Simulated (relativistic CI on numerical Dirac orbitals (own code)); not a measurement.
## U2+: 5f valence photoemission

Computed with this model: Dirac-Coulomb-Breit CI, orbitals from a KLI potential per configuration, model QED (radiative potential, 1s self-energy scaled to tabulated hydrogen-like ionisation energies), valence Slater integrals scaled by 0.8, multiplet model of photoemission in the sudden approximation; configurations [Rn] 5f4 → [Rn] 5f3; 300 K; Lorentzian 0.2 eV and Gaussian 0.3 eV FWHM. Energies are those of the free ion, without screening or charge transfer. The energies are binding energies and can lie tens of eV above those of solids. S is read from ⟨S²⟩ = S(S + 1).

free ion: ground-state S = 1.90, centroid 17.39 eV. Peaks (eV, height): 16.8 (100), 18.0 (24), 18.5 (38).

Strongest unbroadened transitions for free ion:

```csv
Energy (eV),Relative strength
16.76,100.0
17.26,15.6
17.73,0.8
17.91,16.2
18.08,0.5
18.15,0.0
18.25,11.5
18.38,0.8
18.40,0.1
18.54,28.4
18.74,6.4
18.86,0.0
19.10,1.6
19.14,0.2
19.21,0.7
19.47,0.1
19.53,0.0
20.09,0.0
```
